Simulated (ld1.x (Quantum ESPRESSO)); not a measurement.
Transferability test, PAW potential for magnesium (Mg)

ld1.x (Quantum ESPRESSO) 7.5 input, shortened:

```
&input
   title='Mg', zed=12., rel=0, dft='PZ', iswitch=3,
   config='[Ne] 3s0 3p0 3d-2'
 /
 &inputp
   pseudotype=3, lpaw=.true., tm=.true., lloc=-1, rcloc=1.05,
   nlcc=.true., new_core_ps=.true., rcore=1.00,
   which_augfun='PSQ', rmatch_augfun=1.00
 /
6
2S  1  0   2.00   0.00  0.95  1.10  0.0
3S  2  0   0.00   0.00  0.95  1.10  0.0
2P  2  1   6.00   0.00  1.00  1.20  0.0
3P  3  1   0.00   0.00  1.00  1.20  0.0
3D  3  2  -2.00   0.20  1.15  1.35  0.0
3D  3  2  -2.00   2.05  1.15  1.35  0.0
 &test
   configts(1)='2s2 2p6 3s0 3p0'
 /
```

Energies are relative to the spin-unpolarised reference configuration 2s2 2p6 3s0 3p0; without spin polarisation the order of configurations can differ from experiment. Not all tests gave a result: test run stopped at test 7 of 9 (negative norm?).

Its overlap operator is not positive definite in a basis up to 400 Ry (lowest eigenvalue s -1537.52), so the file is unfit for use: the generalised eigenproblem breaks down once the basis is large enough, and its test numbers describe a broken file.

| valence configuration | charge | ΔE all-electron (eV) | error AE − PS (meV) |
| --- | --- | --- | --- |
| 2s2 2p6 3s2 3p0 | 0 | -23.085 | -23 |
| 2s2 2p6 3s1 3p0 | +1 | -15.024 | -8.2 |
| 2s2 2p6 3s1.5 3p0 | +0.5 | -19.898 | -16 |
| 2s2 2p6 3s0 3p1 | +1 | -10.656 | -0.5 |
| 2s2 2p6 3s1 3p1 | 0 | -19.578 | -8.9 |
| 2s2 2p6 3s0 3p2 | 0 | -15.851 | -0.9 |

The ghost test of this file was not conclusive.

Timing: the calculation behind this needed 1.3 s of wall time on one thread (processor not recorded).
